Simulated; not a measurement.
Rn II, 85 electrons, occupied as [Hg] 6p5. All-electron calculation, Dirac Kohn-Sham, BLYP, spin-unpolarised, spherical densities, point nucleus; open shells fill j = l - 1/2 first. Program: a radial shooting solver on a logarithmic mesh with Libxc functionals.

Radial electron density D(r) = 4 pi r^2 rho(r):

r (bohr)  D(r) (e/bohr)
0.001681          32.51
0.002278          47.05
0.003087          65.64
0.004184          87.21
0.005625          108.1
0.007623          124.1
0.01033           129.0
0.014             122.1
0.01882           113.9
0.02551           121.2
0.03458           147.5
0.04686           163.6
0.06351           145.1
0.08539           130.9
0.1157            152.3
0.1568            140.5
0.2126            94.77
0.2858            102.8
0.3873            96.34
0.5249            49.79
0.7114            32.03
0.9641            23.35
1.296             11.94
1.757             6.331
2.381             3.382
3.227             1.148
4.338            0.2120
5.879           0.01567
7.968         0.0003590

D(r) has 4 maxima, at r = 0.00993, 0.0465, 0.128, 0.325 bohr, and minima at 0.0199, 0.0820, 0.232 bohr, inside which lie 2.05, 10.98, 30.12 electrons.

Run time: the run behind this took 0.16 s of wall time on one thread (processor not recorded).
